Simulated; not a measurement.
Problem. All-electron atom: Cm LXXIV in [Ar] 3d5. Method: Dirac Kohn-Sham, PBE, spin-unpolarised, spherical densities, finite nucleus; open shells fill j = l - 1/2 first; Fermi nuclear charge, rms radius 5.8153 fm; computed with a radial shooting solver on a logarithmic mesh with Libxc functionals.

Spin-orbit splittings of the eigenvalues, e(l+1/2) - e(l-1/2), with zeta = 2 splitting/(2l+1) and mean radii in bohr:

| shell | occ. | splitting (eV) | zeta (eV) | <r> j=l-1/2 | <r> j=l+1/2 |
|---|---|---|---|---|---|
| 2p | 6 | ? | ? | 0.04233 | 0.05296 |
| 3p | 6 | 1224 | 815.8 | 0.1239 | 0.1408 |
| 3d | 5 | 253.0 | 101.2 | 0.1201 | 0.1251 |

Estimate the 2p splitting.

Solution. 4786 eV (zeta = 3191 eV).

The run behind this took 0.06 s (wall time) on one thread (processor not recorded).
